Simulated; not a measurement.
Correlation energies from several functionals, in hartree. Species: Lr3+ [Rn] 5f14; Au [Xe] 4f14 5d10 6s1; Ag [Kr] 4d10 5s1; Tl3+ [Xe] 4f14 5d10; In3+ [Kr] 4d10. Method: non-relativistic Kohn-Sham, PBE, spin-polarised, spherical densities, point nucleus; computed with a radial shooting solver on a logarithmic mesh with Libxc functionals. Every spin shell is full or empty, so the densities are truly spherical. Functionals are evaluated on that one density, not self-consistently.

functional     Lr3+       Au       Ag     Tl3+     In3+
PW92        -10.980  -8.2048  -4.4414  -8.3075  -4.5284
PZ          -10.994  -8.2108  -4.4389  -8.3143  -4.5263
Chachiyo    -10.871  -8.1138  -4.3811  -8.2187  -4.4700
PBE         -6.6199  -4.8333  -2.4726  -4.8945  -2.5213
LYP         -5.6298  -4.2840  -2.3649  -4.3066  -2.3859
P86         -7.4004  -5.4294  -2.8016  -5.4887  -2.8488
PW91        -7.0802  -5.1831  -2.6706  -5.2509  -2.7256
AM05        -10.408  -7.7298  -4.1330  -7.8356  -4.2215
TPSS        -6.6163  -4.8301  -2.4736  -4.8921  -2.5231
revTPSS     -6.6601  -4.8715  -2.5046  -4.9296  -2.5503
r2SCAN      -6.6789  -4.8883  -2.4898  -4.9172  -2.5108
Tao-Mo      -6.5038  -4.7245  -2.3864  -4.7870  -2.4362

Run times: 5 timed runs behind this took 0.14 to 0.24 s of wall time each (median 0.19 s), on one thread (processor not recorded).
